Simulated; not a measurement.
Task: All-electron atom: No3+ in [Hg] 5f13 6p5.5 7p0.5 (fractional occupations, a model configuration). Calculated with a radial shooting solver on a logarithmic mesh with Libxc functionals: scalar-relativistic Kohn-Sham, OLYP, spin-polarised, spherical densities, finite nucleus; open shells are filled with parallel spins first (spin-orbit coupling, left out, can overturn this in heavy ions); Fermi nuclear charge, rms radius 5.9 fm (estimated from 0.836 A^(1/3) + 0.57 fm). Some entries of the table are withheld. Estimate them.

orbital  occ.  eigenvalue (eV)  <1/r> (bohr^-1)  <r^2> (bohr^2)
1s up       1        -149956.2            149.8       0.0001928
1s down     1        -149956.1            149.8       0.0001928
2s up       1        -29256.82            35.39        0.002838
2s down     1        -29256.80            35.39        0.002838
2p up       3        -23302.34            27.63        0.002706
2p down     3        -23302.30            27.63        0.002706
3s up       1        -7647.621            12.89         0.01824
3s down     1        -7647.435            12.89         0.01824
3p up       3        -6032.070            10.75         0.02051
3p down     3        -6031.870            10.75         0.02051
3d up       5        -4849.546            9.835         0.01726
3d down     5        -4849.382            9.836         0.01726
4s up       1        -2083.590            5.654         0.08238
4s down     1        -2083.448            5.653         0.08238
4p up       3        -1558.029            4.816         0.09934
4p down     3        -1557.899            4.816         0.09933
4d up       5        -1107.237            4.340          0.1072
4d down     5        -1107.090            4.340          0.1072
4f up       7        -657.0140            4.000          0.1003
4f down     7        -656.8122            4.000          0.1003
5s up       1        -508.5097            2.631          0.3323
5s down     1        -507.9524            2.632          0.3321
5p up       3        -338.7135            2.220          0.4323
5p down     3        -338.0552            2.221          0.4319
5d up       5        -182.6993            1.869          0.5793
5d down     5        -181.9471            1.870          0.5786
6s up       1         -98.0975            1.122           1.571
6s down     1         -97.1348            1.122           1.573
6p up       3         -58.0335              (1)           2.466
6p down   2.5         -57.1704              (2)           2.491
5f up       7         -40.7451              (3)           1.187
5f down     6         -39.8758              (4)           1.193
7p down     0         -19.3062           0.3520           13.83
7p up     0.5         -18.7294           0.3447           14.59

Result: 
(1) 6p up <1/r> (bohr^-1): 0.8709
(2) 6p down <1/r> (bohr^-1): 0.8676
(3) 5f up <1/r> (bohr^-1): 1.329
(4) 5f down <1/r> (bohr^-1): 1.329

Run time: the run behind this took 0.41 s on one thread (processor not recorded).
